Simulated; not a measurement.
Reaction (formal exchange of groups at a Ge–N bond): `C[N]([GeH3])[SiH2]F` + `c1ccccc1` → `[GeH3][c]1ccccc1` + `CN[SiH2]F`

Gas-phase electronic energies from the program, PBE0-D4/def2-TZVP geometries. CBS: MP2 limit from def2 TZ/QZ plus the TZ coupled-cluster correction, frozen cores. Functionals use def2-TZVPP. For Ge outer-core shells are correlated without core-valence functions, which leaves a few kJ/mol of doubt a bond. Scalar relativity is left out up to krypton. One conformer a species, not always the lowest.

| species | LDA (SPW92) energy (Eh) |
| --- | --- |
| `C[N]([GeH3])[SiH2]F` | -2558.36673 |
| `c1ccccc1` | -230.17254 |
| `[GeH3][c]1ccccc1` | -2305.19680 |
| `CN[SiH2]F` | -483.33554 |

Q: Work out ΔE.

A: ΔE = (-2305.19680) + (-483.33554) − (-2558.36673) − (-230.17254) = 0.00693 Eh = +4.3 kcal/mol. CCSD(T)/CBS gives +5.4 kcal/mol.

Largest T1 diagnostic among the species: 0.012.

From BLYP to BHLYP (50 % exact exchange), in def2-TZVPP and without D4, ΔE moves by +1.1 kcal/mol. At CCSD(T), def2-SVP lies +1.0 kcal/mol from the extrapolated value and def2-TZVPP +0.1 kcal/mol. Leaving LDA and LC-ωPBE aside and taking each functional with its dispersion term where it has one, the values, not all of them listed here, spread over 1.9 kcal/mol, from PBE-D4 to BHLYP-D4.

Wall-clock times of runs on species here: PBE0-D4/def2-TZVP vibrational analysis (3 runs), 2 to 3.5 min each. They ran on 2 threads of AMD EPYC 7R13 (where recorded), plus one NVIDIA H100 GPU for 2 of the runs. Some shared hosts and GPUs; development build.
